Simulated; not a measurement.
Li₅H₅⁺. Charge 1, multiplicity 2. Geometry relaxed at PBE0-D4/def2-TZVP.

```xyz
10

Li    0.109   -0.014    0.005
Li   -1.704   -1.659    1.072
Li    1.697   -1.517    1.193
Li   -1.028    2.201   -0.973
Li    2.060    0.806   -1.304
H     1.983   -0.386   -0.068
H    -1.662    0.711    0.243
H     0.396    1.328   -1.286
H    -0.039   -1.392    1.280
H    -1.813   -0.078   -0.163
```

In the doublet, H7 and H10 lie 0.90 Å apart (atoms count from 1), so these atoms are partly bonded to each other. The structure comes from a short search, and lower isomers may exist.

(1) Estimate the harmonic wavenumbers at UKS PBE0-D4/def2-TZVP (unscaled). Is this a minimum?

Answers

(1) 133i, 40i, 79, 123, 274, 296, 333, 353, 382, 436, 454, 514, 552, 569, 672, 688, 748, 790, 926, 955, 1381, 1450, 1489, 2090 cm⁻¹. No: 2 imaginary modes, a saddle point. Zero-point energy 93.0 kJ/mol. Hardware: 4 threads of Arm Neoverse V2 on a shared host. Wall time 43 s.
